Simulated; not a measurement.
Species: Ce. Configuration: [Xe] 4f1 5d1 6s2. Method: scalar-relativistic Kohn-Sham, LDA (Slater exchange, VWN5 correlation), spin-polarised, spherical densities, finite nucleus; open shells are filled with parallel spins first (spin-orbit coupling, left out, can overturn this in heavy ions); Fermi nuclear charge, rms radius 4.8771 fm; computed with a radial shooting solver on a logarithmic mesh with Libxc functionals.

Unscreened Slater integrals over Kohn-Sham orbitals (cm^-1). They are taken over the spin-up orbitals.

integral    value
F0(5d,5d)   68830
F2(5d,5d)   34566
F4(5d,5d)   22430
F0(5d,6s)   53282
G2(5d,6s)   16817
F0(5d,4f)   89084
F2(5d,4f)   23632
F4(5d,4f)   11979
G1(5d,4f)   13651
G3(5d,4f)   10182
G5(5d,4f)  7559.4
F0(5d,5p)   83013
F2(5d,5p)   37520
G1(5d,5p)   42229
G3(5d,5p)   25881
F0(6s,6s)   46554
F0(6s,4f)   60387
G3(6s,4f)  2591.7
F0(6s,5p)   58107
G1(6s,5p)  4276.2
F0(4f,4f)  187240
F2(4f,4f)   86493
F4(4f,4f)   53782
F6(4f,4f)   38556
F0(4f,5p)  131080
F2(4f,5p)   49365
G2(4f,5p)   29307
G4(4f,5p)   21998
F0(5p,5p)  112350
F2(5p,5p)   60364

Derived for the open shells (J is the average intra-shell exchange parameter used in DFT+U). 4f: F4/F2 = 0.622, F6/F2 = 0.446, J = (286 F2 + 195 F4 + 250 F6)/6435 = 6972 cm^-1. 5d: Racah B = F2/49 - 5 F4/441 = 451.1 cm^-1, C = 35 F4/441 = 1780 cm^-1, C/B = 3.95, F4/F2 = 0.649, J = (F2 + F4)/14 = 4071 cm^-1.

Cost: the run behind this took 1.5 s on one thread (processor not recorded).
